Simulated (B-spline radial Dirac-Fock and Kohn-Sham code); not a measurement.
# Radiative decay of the L2 hole in Md⁺

System: mendelevium as Md⁺, 1s2 2s2 2p6 3s2 3p6 3d10 4s2 4p6 4d10 4f14 5s2 5p6 5d10 5f13 6s2 6p6 7s1.

Level of theory: one-electron (LDA, Dirac) transition rates at Dirac-Fock energies; an atomic code on a B-spline grid.

```tsv
line	multipole	energy (eV)	width (meV)	share (%)
L2-M1	E1	19991.6	145	2.15
L2-M3	E2	21875.6	8.77	0.130
L2-M4	E1	22546.5	5030	74.5
L2-N1	E1	25408.1	41.0	0.607
L2-N3	E2	26009.5	2.84	0.0420
L2-N4	E1	26328.2	1220	18.1
L2-N6	E2	–	9.66	0.143
L2-O1	E1	26962.8	11.5	0.171
L2-O4	E1	27277.4	272	4.03
L2-P1	E1	–	2.31	0.0343
```

The listed lines hold 99.9 % of the radiative rate. A dash stands for an energy that rests on an unreliable hole state. The radiative width is 6.75 eV in the length form and 6.93 eV in the velocity form; the two differ because the transition energies are not eigenvalue differences of the potential that gave the orbitals.

Values without a named source are computed, but for edge energies of neutral atoms, which are taken from tables.
